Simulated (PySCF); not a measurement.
# Worked example: entropy of an ideal gas

B(H)3(PH3) cation (BH6P), SMILES B.P (of its parts, which are bonded in the computed structure), charge +1, multiplicity 2.

Coordinates come from a r2SCAN-D4/def2-TZVP optimisation. The spin state was assumed, not searched. The isomer is the one that the SMILES or the coordinates give; other isomers of the formula were not compared.

r2SCAN-D4/def2-TZVP (PySCF) gives the harmonic wavenumbers 119, 439, 445, 598, 662, 696, 752, 981, 1024, 1078, 1097, 1384, 2097, 2287, 2485, 2505, 2522, 2765 cm⁻¹ and the rotational temperatures 2.8092, 0.5149, 0.4875 K. The molar mass is 47.83 g/mol, the symmetry number 1, the spin multiplicity 2.

Work out the entropy at 298.15 K and 1 atm in the rigid-rotor, harmonic-oscillator model.


Translation (Sackur–Tetrode at 1 atm): S = R[1.5 ln M + 2.5 ln T − 1.16487] = 157.0 J/(mol K).
Rotation: q = (√π/σ) T^1.5/√(θA θB θC) = 10900, S = R[ln q + 3/2] = 89.7 J/(mol K).
Vibration: with u = 1.4388 ν/T, each mode gives R[u/(e^u − 1) − ln(1 − e^−u)]:
| ν (cm⁻¹) | modes | u | S (J/(mol K)) |
|---|---|---|---|
| 119 | 1 | 0.57 | 13.04 |
| 439 | 1 | 2.12 | 3.47 |
| 445 | 1 | 2.15 | 3.39 |
| 598 | 1 | 2.89 | 1.90 |
| 662 | 1 | 3.19 | 1.48 |
| 696 | 1 | 3.36 | 1.30 |
| 752 | 1 | 3.63 | 1.05 |
| 981 | 1 | 4.73 | 0.42 |
| 1024 | 1 | 4.94 | 0.36 |
| 1078 | 1 | 5.20 | 0.29 |
| 1097 | 1 | 5.29 | 0.26 |
| 1384 | 1 | 6.68 | 0.08 |
The stiffer modes add less than 0.005 each. Sum 27.0 J/(mol K).
Spin: R ln 2 = 5.8 J/(mol K).
Total 279.5 J/(mol K); the program's own thermochemistry gives 279.5. Translation makes up 56 % and vibration 10 %. Anharmonicity, hindered rotation and orbital degeneracy are left out.
